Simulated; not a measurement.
All-electron atom: Fr in [Rn] 7s1.

All-electron calculation, scalar-relativistic Kohn-Sham, PBEsol, spin-polarised, spherical densities, finite nucleus; open shells are filled with parallel spins first (spin-orbit coupling, left out, can overturn this in heavy ions); Fermi nuclear charge, rms radius 5.6951 fm. Program: a radial shooting solver on a logarithmic mesh with Libxc functionals.

Energy parts (eV):
total: -659664.93
kinetic: 758719.60
electron-nucleus: -1656557.07
Hartree: 249645.03
exchange-correlation: -11472.49

Orbitals (lengths in bohr, moments of r in powers of bohr; r(90%) holds 90 % of the orbital's charge):
[
 {"orbital": "1s up", "occ.": "1", "eigenvalue (eV)": "-101275.2", "<r>": "0.01481", "r(90%)": "0.0273", "<r^4>": "2.627e-07", "<1/r>": "111.3"},
 {"orbital": "1s down", "occ.": "1", "eigenvalue (eV)": "-101275.2", "<r>": "0.01481", "r(90%)": "0.0273", "<r^4>": "2.627e-07", "<1/r>": "111.3"},
 {"orbital": "2s up", "occ.": "1", "eigenvalue (eV)": "-18529.69", "<r>": "0.06224", "r(90%)": "0.0970", "<r^4>": "0.00003694", "<1/r>": "26.20"},
 {"orbital": "2s down", "occ.": "1", "eigenvalue (eV)": "-18529.69", "<r>": "0.06224", "r(90%)": "0.0970", "<r^4>": "0.00003694", "<1/r>": "26.20"},
 {"orbital": "2p up", "occ.": "3", "eigenvalue (eV)": "-15673.53", "<r>": "0.05720", "r(90%)": "0.0935", "<r^4>": "0.00003195", "<1/r>": "22.50"},
 {"orbital": "2p down", "occ.": "3", "eigenvalue (eV)": "-15673.53", "<r>": "0.05720", "r(90%)": "0.0935", "<r^4>": "0.00003195", "<1/r>": "22.50"},
 {"orbital": "3s up", "occ.": "1", "eigenvalue (eV)": "-4570.754", "<r>": "0.1605", "r(90%)": "0.236", "<r^4>": "0.001312", "<1/r>": "9.694"},
 {"orbital": "3s down", "occ.": "1", "eigenvalue (eV)": "-4570.752", "<r>": "0.1605", "r(90%)": "0.236", "<r^4>": "0.001312", "<1/r>": "9.694"},
 {"orbital": "3p up", "occ.": "3", "eigenvalue (eV)": "-3765.366", "<r>": "0.1635", "r(90%)": "0.245", "<r^4>": "0.001507", "<1/r>": "8.637"},
 {"orbital": "3p down", "occ.": "3", "eigenvalue (eV)": "-3765.364", "<r>": "0.1635", "r(90%)": "0.245", "<r^4>": "0.001507", "<1/r>": "8.637"},
 {"orbital": "3d up", "occ.": "5", "eigenvalue (eV)": "-3003.669", "<r>": "0.1484", "r(90%)": "0.230", "<r^4>": "0.001158", "<1/r>": "8.064"},
 {"orbital": "3d down", "occ.": "5", "eigenvalue (eV)": "-3003.667", "<r>": "0.1484", "r(90%)": "0.230", "<r^4>": "0.001158", "<1/r>": "8.064"},
 {"orbital": "4s up", "occ.": "1", "eigenvalue (eV)": "-1105.332", "<r>": "0.3503", "r(90%)": "0.501", "<r^4>": "0.02750", "<1/r>": "4.207"},
 {"orbital": "4s down", "occ.": "1", "eigenvalue (eV)": "-1105.330", "<r>": "0.3503", "r(90%)": "0.501", "<r^4>": "0.02750", "<1/r>": "4.207"},
 {"orbital": "4p up", "occ.": "3", "eigenvalue (eV)": "-841.5676", "<r>": "0.3752", "r(90%)": "0.542", "<r^4>": "0.03743", "<1/r>": "3.747"},
 {"orbital": "4p down", "occ.": "3", "eigenvalue (eV)": "-841.5648", "<r>": "0.3752", "r(90%)": "0.542", "<r^4>": "0.03743", "<1/r>": "3.747"},
 {"orbital": "4d up", "occ.": "5", "eigenvalue (eV)": "-555.1696", "<r>": "0.3915", "r(90%)": "0.581", "<r^4>": "0.04841", "<1/r>": "3.380"},
 {"orbital": "4d down", "occ.": "5", "eigenvalue (eV)": "-555.1663", "<r>": "0.3915", "r(90%)": "0.581", "<r^4>": "0.04841", "<1/r>": "3.380"},
 {"orbital": "4f up", "occ.": "7", "eigenvalue (eV)": "-244.2008", "<r>": "0.3972", "r(90%)": "0.622", "<r^4>": "0.06424", "<1/r>": "3.019"},
 {"orbital": "4f down", "occ.": "7", "eigenvalue (eV)": "-244.1974", "<r>": "0.3972", "r(90%)": "0.622", "<r^4>": "0.06424", "<1/r>": "3.019"},
 {"orbital": "5s up", "occ.": "1", "eigenvalue (eV)": "-221.4810", "<r>": "0.7499", "r(90%)": "1.06", "<r^4>": "0.5595", "<1/r>": "1.842"},
 {"orbital": "5s down", "occ.": "1", "eigenvalue (eV)": "-221.4753", "<r>": "0.7499", "r(90%)": "1.06", "<r^4>": "0.5594", "<1/r>": "1.842"},
 {"orbital": "5p up", "occ.": "3", "eigenvalue (eV)": "-143.4666", "<r>": "0.8475", "r(90%)": "1.21", "<r^4>": "0.9438", "<1/r>": "1.589"},
 {"orbital": "5p down", "occ.": "3", "eigenvalue (eV)": "-143.4586", "<r>": "0.8475", "r(90%)": "1.21", "<r^4>": "0.9436", "<1/r>": "1.589"},
 {"orbital": "5d up", "occ.": "5", "eigenvalue (eV)": "-57.5750", "<r>": "1.034", "r(90%)": "1.52", "<r^4>": "2.346", "<1/r>": "1.272"},
 {"orbital": "5d down", "occ.": "5", "eigenvalue (eV)": "-57.5612", "<r>": "1.034", "r(90%)": "1.52", "<r^4>": "2.346", "<1/r>": "1.272"},
 {"orbital": "6s up", "occ.": "1", "eigenvalue (eV)": "-28.4452", "<r>": "1.763", "r(90%)": "2.53", "<r^4>": "17.97", "<1/r>": "0.7377"},
 {"orbital": "6s down", "occ.": "1", "eigenvalue (eV)": "-28.4182", "<r>": "1.761", "r(90%)": "2.53", "<r^4>": "17.81", "<1/r>": "0.7383"},
 {"orbital": "6p up", "occ.": "3", "eigenvalue (eV)": "-12.2360", "<r>": "2.267", "r(90%)": "3.33", "<r^4>": "54.32", "<1/r>": "0.5649"},
 {"orbital": "6p down", "occ.": "3", "eigenvalue (eV)": "-12.1391", "<r>": "2.250", "r(90%)": "3.30", "<r^4>": "51.93", "<1/r>": "0.5685"},
 {"orbital": "7s up", "occ.": "1", "eigenvalue (eV)": "-2.3840", "<r>": "5.391", "r(90%)": "7.95", "<r^4>": "1723", "<1/r>": "0.2299"}
]

The highest occupied level is 7s up at -2.384 eV. The electron density at the nucleus is 4.453e+06 e/bohr^3 (large components only). The density falls to 0.001 e/bohr^3 at r = 4.93 bohr. Spin moment in Bohr magnetons: 1.

Time and hardware: the run behind this took 0.44 s (wall time) on one thread (processor not recorded).
